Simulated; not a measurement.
`C[BH][AlH][AlH2]` + H₂O → `[OH][AlH][AlH2]` + `BC`  (formal hydrolysis of the Al–B bond)

Isolated molecules relaxed with PBE0-D4/def2-TZVP; ΔE leaves out vibrations. CBS: MP2 limit from def2 TZ/QZ plus the TZ coupled-cluster correction, frozen cores. This one scheme is used for every species. DFT in def2-TZVPP. B3LYP here is the variant with VWN-RPA as its local correlation; programs differ in this. HSE06 is defined as in plane-wave codes. One conformer a species, not always the lowest.

| level | ΔE (kJ/mol) | difference from CCSD(T)/CBS |
| --- | --- | --- |
| LDA (SPW92) | -149.8 | 17.5 |
| BLYP-D4 | -167.6 | -0.3 |
| B3LYP-D4 | -171.1 | -3.8 |
| BHLYP-D4 | -178.4 | -11.1 |
| ωB97M-V | -173.1 | -5.8 |
| PBE-QIDH | -167.0 | 0.3 |
| PBE | -150.2 | 17.1 |
| B3LYP | -174.8 | -7.5 |
| r2SCANh | -166.7 | 0.6 |
| HSE06 | -154.9 | 12.4 |
| BHLYP | -182.3 | -15.0 |
| CCSD/def2-SVP | -170.4 | -3.1 |
| MP2/def2-TZVPP | -179.8 | -12.5 |
| SCS-MP2/def2-TZVPP | -181.9 | -14.6 |
| SCS-MP2/def2-QZVPP | -181.6 | -14.3 |
| MP2/CBS(def2) | -178.8 | -11.5 |
| CCSD(T)/CBS | -167.3 | 0 |

Largest T1 diagnostic among the species: 0.013.

The D4 term adds +3.6 kJ/mol with B3LYP and +2.2 kJ/mol with PBE0; it sums over pairs of atoms, weighted by their polarisabilities, and B3LYP, whose exchange is more repulsive, gets the larger term. In def2-TZVPP, CCSD(T) changes the Hartree–Fock value by +20.3 kJ/mol (the triples alone add +2.6 kJ/mol) and MP2 changes it by +8.8 kJ/mol. From BLYP to BHLYP (50 % exact exchange), in def2-TZVPP and without D4, ΔE moves by −10.7 kJ/mol.

CCSD(T)/CBS has its own doubt, a few kJ/mol and more with outer-core shells, so smaller differences from it don't rank the levels.

Wall-clock times of runs on species here (3 to 11 atoms): CCSD(T)/def2-SVP single point (4 runs), 0.15 to 4.4 s each; B3LYP-D4/def2-TZVPP single point (4 runs), 0.25 to 10 s each; wB97M-V/def2-TZVPP single point (4 runs), 0.55 to 18 s each; PBE0-D4/def2-TZVP vibrational analysis (4 runs), 0.8 s to 5.3 min each. They ran on 2 threads of Arm Neoverse V2 or Intel Xeon Platinum 8175M (where recorded). Some hosts were shared, so the times are rough. The program was a development build.
